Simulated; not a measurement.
The numbers below are computed, except where a source is named.
Question: Species: Db3+. Configuration: [Hg] 5f14 6p5.75 6d2.25 (fractional occupations, a model configuration). Code: a radial shooting solver on a logarithmic mesh with Libxc functionals. Model: scalar-relativistic Kohn-Sham, exchange-only B88, spin-polarised, spherical densities, point nucleus; open shells are filled with parallel spins first (spin-orbit coupling, left out, can overturn this in heavy ions). Some entries of the table are withheld. Estimate them.

orbital,occ.,eigenvalue (hartree),<1/r> (bohr^-1)
1s up,1,-5968.691,162.0
1s down,1,-5968.691,162.0
2s up,1,-1178.795,38.15
2s down,1,-1178.793,38.15
2p up,3,-919.7748,28.72
2p down,3,-919.7727,28.72
3s up,1,-310.4411,13.77
3s down,1,-310.4405,13.77
3p up,3,-240.7082,11.20
3p down,3,-240.7077,11.20
3d up,5,-193.2861,10.19
3d down,5,-193.2849,10.19
4s up,1,-85.83304,6.025
4s down,1,-85.83128,6.024
4p up,3,-63.24796,5.038
4p down,3,-63.24630,5.038
4d up,5,-45.17605,4.531
4d down,5,-45.17410,4.531
4f up,7,-27.50177,4.186
4f down,7,-27.50002,4.186
5s up,1,-21.32813,2.817
5s down,1,-21.32400,2.817
5p up,3,-13.98227,2.346
5p down,3,-13.97891,2.346
5d up,5,-7.63270,1.982
5d down,5,-7.62894,1.983
6s up,1,-4.08800,1.212
6s down,1,-4.05925,1.219
6p up,3,-2.34045,0.9233
6p down,2.75,-2.28471,0.9337
5f up,7,-1.84040,1.464
5f down,7,-1.82518,1.473
7s up,0,(1),(2)
6d up,2.25,-1.01581,0.6080
7s down,0,(3),(4)
6d down,0,-0.93136,0.6124
7p up,0,-0.71872,0.3713

Answer: 
(1) 7s up eigenvalue (hartree): -1.06330
(2) 7s up <1/r> (bohr^-1): 0.4820
(3) 7s down eigenvalue (hartree): -0.97793
(4) 7s down <1/r> (bohr^-1): 0.4745

Timing: the calculation behind this took 0.56 s on one thread (processor not recorded).
